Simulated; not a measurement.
C2H10BNSi (`BCN[SiH2]C`), relaxed with RKS PBE0-D4/def2-TZVP from a PBE-D4/def2-SVP geometry. The force threshold is 0.005 eV/Å; the program also tests the step.

Charge 0, multiplicity 1.

Start:

```xyz
15

B     2.263   -0.880    1.299
C     1.163   -0.794    0.261
N     0.752    0.336   -0.445
Si   -0.777    0.515   -1.312
C    -2.270    0.725   -0.179
H     2.785    0.148    1.697
H     2.556   -1.971    1.746
H     0.674   -1.726   -0.087
H     0.823   -0.805    1.504
H     1.354    1.154   -0.317
H    -0.601    1.725   -2.188
H    -0.966   -0.721   -2.151
H    -2.177    1.637    0.445
H    -3.203    0.807   -0.774
H    -2.377   -0.147    0.499
```

(1) How much energy does the relaxation release, and in how many steps? (Best estimate.)

(2) Which bonds change most? (Best estimate.)

(3) Give the relaxed structure. (An estimate is asked.)

Answers

(1) Computed: 11.16 kJ/mol, in 39 steps, 8 of them rejected.

(2) Computed: C2–H9 from 1.289 to 1.103 Å; C2–N3 from 1.395 to 1.443 Å; N3–Si4 from 1.766 to 1.719 Å; B1–C2 from 1.514 to 1.544 Å.

(3) The program gave:
```xyz
15

B     2.332   -0.838    1.260
C     0.946   -0.732    0.588
N     0.677    0.413   -0.248
Si   -0.725    0.593   -1.226
C    -2.283    0.650   -0.198
H     3.213   -0.061    1.020
H     2.538   -1.745    2.013
H     0.870   -1.695    0.036
H     0.182   -0.846    1.375
H     1.493    0.960   -0.465
H    -0.533    1.858   -1.987
H    -0.879   -0.531   -2.203
H    -2.263    1.490    0.499
H    -3.160    0.754   -0.842
H    -2.407   -0.271    0.378
```

Wall-clock time of a run on this molecule (15 atoms): PBE0-D4/def2-TZVP relaxation, 2.6 min. It ran on 4 threads of Arm Neoverse V1. The host was shared with other jobs. The program was a development build.
